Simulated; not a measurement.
Kinetic energies: the exact non-interacting value of the Kohn-Sham orbitals and orbital-free approximations, in hartree. Species: Ga2+ [Ar] 3d10 4s1; Rb4+ [Ar] 3d10 4s2 4p3; Ac2+ [Rn] 7s1. Calculated with a radial shooting solver on a logarithmic mesh with Libxc functionals: non-relativistic Kohn-Sham, r2SCAN, spin-polarised, spherical densities, point nucleus; meta-GGA in the generalised Kohn-Sham scheme. Every spin shell is full or empty, so the densities are truly spherical. Functionals are evaluated on that one density, not self-consistently.

functional         Ga2+     Rb4+     Ac2+
exact           1922.62  2934.14  23721.2
Thomas-Fermi     1802.6   2763.5    22668
von Weizsacker   939.44   1351.9   8104.7
TF + vW          2742.0   4115.4    30773
TF + vW/9        1907.0   2913.7    23568
LC94             1921.6   2935.9    23732
Perdew 92        1907.2   2914.0    23570
Thakkar          1912.8   2920.4    23535
Pearson          1899.0   2903.6    23535
LKT              2367.4   3570.1    27354
PG1              2275.0   3436.8    26550
DePristo-Kress   1919.8   2932.4    23679

Cost: 3 timed runs behind this needed 0.17 to 0.31 s of wall time each, on one thread (processor not recorded).
